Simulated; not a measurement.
`CB[Te]C` + `OBO` → `C[Te]B(O)O` + `BC`  (formal exchange of groups at a Te–B bond)

Calculated with an electronic-structure code (gas phase, PBE0-D4/def2-TZVP geometries, no zero-point term in ΔE). CCSD(T)/CBS is the MP2 limit (def2-TZVPP, def2-QZVPP) plus CCSD(T) − MP2 in def2-TZVPP, frozen cores. This one scheme is used for every species. DFT in def2-TZVPP. Elements past krypton have def2 core potentials. For Te outer-core shells are correlated without core-valence functions, which leaves a few kJ/mol of doubt a bond. Each species was taken in one conformer, which may not be the lowest.

`CB[Te]C`:

```xyz
11

C     1.303    0.562   -0.692
B    -0.120    1.168   -0.871
Te   -1.889    0.455    0.032
C    -1.099   -1.202    1.140
H     1.979    1.336   -0.308
H     1.373   -0.309   -0.039
H     1.707    0.291   -1.675
H    -0.307    2.125   -1.567
H    -0.368   -0.842    1.861
H    -1.931   -1.670    1.663
H    -0.646   -1.915    0.456
```

`OBO`:

Z-matrix (Å, degrees):
```
B
O 1 1.353
O 1 1.364 2 119.3
H 1 1.198 2 118.4 3 180.0
H 2 0.963 1 112.3 3 0.0
H 3 0.958 1 113.2 2 180.0
```

`C[Te]B(O)O`:

Z-matrix (Å, degrees):
```
C
Te 1 2.142
H 1 1.086 2 109.1
H 1 1.088 2 107.1 3 -119.5
H 1 1.086 2 109.1 3 120.9
B 2 2.177 1 95.1 3 -60.5
O 6 1.356 2 117.9 1 -0.1
O 6 1.364 2 123.1 1 179.9
H 7 0.963 6 111.8 2 -180.0
H 8 0.958 6 115.2 2 -0.1
```

`BC`:

Z-matrix (Å, degrees):
```
C
B 1 1.548
H 1 1.091 2 115.2
H 1 1.105 2 103.3 3 -114.8
H 1 1.091 2 115.2 3 130.4
H 2 1.199 1 120.9 3 -157.0
H 2 1.199 1 120.9 3 26.7
```

```tsv
level	ΔE (kcal/mol)
r2SCAN-D4	11.5
CCSD/def2-TZVPP	11.0
```

What does CCSD(T)/CBS give? (An estimate is asked.)

The calculation gave: +11.6 kcal/mol. The listed levels differ from it by -0.1, -0.6 kcal/mol.

Largest T1 diagnostic among the species: 0.013.

From PBE to PBE0 (25 % exact exchange), in def2-TZVPP and without D4, ΔE moves by −1.0 kcal/mol. In def2-TZVPP, CCSD(T) changes the Hartree–Fock value by +3.4 kcal/mol (the triples alone add +0.7 kcal/mol) and MP2 changes it by +3.3 kcal/mol.

CCSD(T)/CBS has its own doubt, a few kJ/mol and more with outer-core shells, so smaller differences from it don't rank the levels.

Wall-clock times of runs on species here (6 to 11 atoms): PBE0-D4/def2-TZVPP single point (4 runs), 1.3 to 4.9 s each on 2 to 4 threads; r2SCAN-D4/def2-TZVPP single point (4 runs), 1.9 to 5.5 s each on 2 to 4 threads; CCSD(T)/def2-QZVPP single point (2 runs), 6.5 to 23 s each on one NVIDIA H100 GPU, with 2 threads; PBE0-D4/def2-TZVP relaxation (4 runs), 12 s to 1.9 min each on 2 to 4 threads; PBE0-D4/def2-TZVP vibrational analysis (2 runs), 38 s to 2.7 min each on 2 to 4 threads; CCSD(T)/def2-TZVPP single point (4 runs), 7 s to 4.8 min each on 2 to 4 threads. They ran on AMD EPYC 7R13 or Arm Neoverse V1 (where recorded). Some hosts and some GPUs were shared with other jobs. The program was a development build.
